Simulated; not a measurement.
A set of 12 reactions (redistribution), with CCSD(T)/CBS values in kJ/mol:

```csv
reaction,ΔE
`COB(N)O[SiH3]` + `[NH2][Cd][NH2]` → `COB(N)N` + `[NH2][Cd][O][SiH3]`,0.4
`C[O][GeH]([F])[Cl]` + `C=[N][AlH][NH2]` → `C=[N][GeH]([F])[Cl]` + `C[O][AlH][NH2]`,-42.5
`O=CB[SiH3]` + `C[Si](N)(O)[SiH3]` → `N[Si](O)([SiH3])[SiH3]` + `CBC=O`,-8.8
`N=C([SeH])[SiH2]Cl` + `B[SiH2]N` → `N=C([SiH3])[SeH]` + `B[SiH](N)Cl`,-9.3
`[SiH3][GaH][Cl]` + `[OH][GeH2][Br]` → `[Cl][GaH][Br]` + `[OH][GeH2][SiH3]`,-29.7
`CC(C)[Si]Cl` + `C[O][Zn][F]` → `CO[Si]Cl` + `C[CH](C)[Zn][F]`,-121.9
`CNBCN` + `CO[SiH](Cl)Cl` → `NCBCl` + `CN[SiH](Cl)OC`,75.7
`[OH][Ga]([Cl])[O][SiH3]` + `BO[CH2][GeH3]` → `B[O][Ga]([Cl])[O][SiH3]` + `O[CH2][GeH3]`,18.8
`O[SiH](F)[SiH2]Br` + `CO[SiH](C)C` → `CO[SiH2][SiH](O)F` + `C[SiH](C)Br`,5.7
`CNBCN` + `C=C[SiH2]N` → `CNBN` + `C=C[SiH2]CN`,-28.6
`COB(O)F` + `[F][GeH2][O][SiH3]` → `COB(F)O[SiH3]` + `[OH][GeH2][F]`,9.9
`C[N](C)[In]([CH3])[Br]` + `[NH]=[Nb]([OH])([OH])[F]` → `[CH3][In]([OH])[Br]` + `C[N](C)[Nb](=[NH])([OH])[F]`,7.3
```

Program: an electronic-structure code. Geometries: PBE0-D4/def2-TZVP. ΔE: electronic, gas phase. CCSD(T)/CBS is the MP2 limit (def2-TZVPP, def2-QZVPP) plus CCSD(T) − MP2 in def2-TZVPP, frozen cores. This one scheme is used for every species. DFT in def2-TZVPP. B3LYP here is the variant with VWN-RPA as its local correlation; programs differ in this. Elements past krypton have def2 core potentials. For Br, Cd, Ga, Ge, In, Nb, Se outer-core shells are correlated without core-valence functions, which leaves a few kJ/mol of doubt a bond. Scalar relativity is left out up to krypton. One conformer a species, not always the lowest. Close contacts that the SMILES don't draw, and that count in the energies: Cl···B 2.18 Å in `B[SiH](N)Cl`.

Task: Give the mean, mean absolute and largest difference (level minus CCSD(T)/CBS, kJ/mol) for: PBE-D4, PBE0-D4, ωB97M-V, B2PLYP, PBE, PBE0, B3LYP, HF/def2-TZVPP, MP2/def2-TZVPP, SCS-MP2/def2-TZVPP, CCSD/def2-TZVPP, MP2/def2-QZVPP, MP2/CBS(def2), CCSD/CBS(def2). (Estimate.)

Result: The calculation gave: 
```csv
level,mean,mean absolute,largest
PBE-D4,-2.3,5.2,-22.5
PBE0-D4,-1.8,3.6,-12.5
ωB97M-V,-1.2,3.0,-11.4
B2PLYP,-1.2,2.2,-11.9
PBE,-2.5,5.4,-22.1
PBE0,-2.0,3.7,-12.3
B3LYP,-1.6,3.6,-17.3
HF/def2-TZVPP,1.0,8.7,36.4
MP2/def2-TZVPP,-1.2,2.2,-6.8
SCS-MP2/def2-TZVPP,-0.5,1.6,-4.1
CCSD/def2-TZVPP,0.2,1.9,6.2
MP2/def2-QZVPP,-1.0,1.8,-4.4
MP2/CBS(def2),-0.9,1.7,-4.7
CCSD/CBS(def2),0.4,1.9,7.1
```

The largest T1 diagnostic in the set is 0.021, for `O=CB[SiH3]` (customary mark 0.02).

CCSD(T)/CBS is a level of theory with its own doubt, and the functionals carry their triple-zeta basis error, so these figures describe this set and don't rank the functionals.

Wall-clock times of runs on species here (4 to 15 atoms): PBE-D4/def2-TZVPP single point (47 runs), 0.95 to 18 s each on 2 to 8 threads, plus one NVIDIA H100 GPU for 8 of the runs; wB97M-V/def2-TZVPP single point (47 runs), 3.7 to 32 s each on 2 to 8 threads, plus one NVIDIA H100 GPU for 8 of the runs; CCSD(T)/def2-QZVPP single point (3 runs), 3.1 to 30 s each on one NVIDIA H100 GPU, with 2 threads; PBE0-D4/def2-TZVP vibrational analysis (33 runs), 33 s to 6.5 min each on 2 to 8 threads, plus one NVIDIA H100 GPU for 2 of the runs. They ran on various AMD EPYC, Arm Neoverse and Intel Xeon processors (where recorded). Some hosts and some GPUs were shared, and the program was a development build.
